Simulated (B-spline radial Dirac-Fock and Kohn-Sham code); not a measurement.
# Compton profile of Ac¹⁸⁺

System: actinium as Ac¹⁸⁺, configuration [Xe] 4f14 5d3.

Calculated with a radial finite-basis atomic code, using the impulse approximation on configuration-average Dirac-Fock orbitals. pz is in atomic units of momentum; subshell profiles are per electron, for a selection of subshells; open shells are spread over both j values by their weights.

| pz | J total | J 1s1/2 | J 4p1/2 | J 5d3/2 | J 5d5/2 |
| --- | --- | --- | --- | --- | --- |
| 0 | 4.707 | 0.00782 | 0.0764 | 0.135 | 0.138 |
| 0.3 | 4.691 | 0.00782 | 0.0764 | 0.135 | 0.138 |
| 0.4 | 4.679 | 0.00782 | 0.0764 | 0.135 | 0.138 |
| 0.5 | 4.662 | 0.00782 | 0.0764 | 0.135 | 0.138 |
| 0.6 | 4.643 | 0.00782 | 0.0764 | 0.135 | 0.138 |
| 0.8 | 4.591 | 0.00782 | 0.0764 | 0.135 | 0.138 |
| 1 | 4.524 | 0.00782 | 0.0763 | 0.135 | 0.137 |
| 1.2 | 4.440 | 0.00782 | 0.0761 | 0.134 | 0.137 |
| 1.4 | 4.339 | 0.00782 | 0.0759 | 0.133 | 0.135 |
| 1.6 | 4.224 | 0.00782 | 0.0756 | 0.131 | 0.133 |
| 1.8 | 4.096 | 0.00781 | 0.0752 | 0.127 | 0.129 |
| 2 | 3.957 | 0.00781 | 0.0746 | 0.123 | 0.124 |
| 2.5 | 3.592 | 0.00781 | 0.0724 | 0.105 | 0.105 |
| 3 | 3.241 | 0.00780 | 0.0689 | 0.0812 | 0.0797 |
| 4 | 2.706 | 0.00779 | 0.0585 | 0.0361 | 0.0338 |
| 5 | 2.348 | 0.00776 | 0.0451 | 0.0132 | 0.0123 |
| 7 | 1.730 | 0.00771 | 0.0204 | 0.00716 | 0.00742 |
| 10 | 1.025 | 0.00759 | 0.00614 | 0.00395 | 0.00371 |
| 15 | 0.5100 | 0.00732 | 0.00484 | 0.000578 | 0.000565 |
| 20 | 0.2897 | 0.00696 | 0.00216 | 0.000476 | 0.000492 |
| 30 | 0.1155 | 0.00607 | 0.000326 | 0.000204 | 0.000188 |
| 40 | 0.05530 | 0.00509 | 0.000292 | 5.43e-05 | 4.61e-05 |
| 60 | 0.01810 | 0.00329 | 0.000124 | 4.41e-06 | 3.24e-06 |
| 100 | 0.004179 | 0.00123 | 1.51e-05 | < 1e-6 | < 1e-6 |

J(0) = 4.707. The 5p3/2 subshell gives the largest part, 14 %.

Mean momentum ⟨p⟩ by subshell (a.u.): 1s1/2 105, 2s1/2 37.2, 2p1/2 48.4, 2p3/2 39.8, 3s1/2 18.6, 3p1/2 22.1, 3p3/2 19.5, 3d3/2 23.4, 3d5/2 22.6, 4s1/2 9.88, 4p1/2 11.1, 4p3/2 10.1, 4d3/2 11.3, 4d5/2 10.9, 4f5/2 11.9, 4f7/2 11.7, 5s1/2 5.10, 5p1/2 5.53, 5p3/2 5.11, 5d3/2 5.39, 5d5/2 5.28.
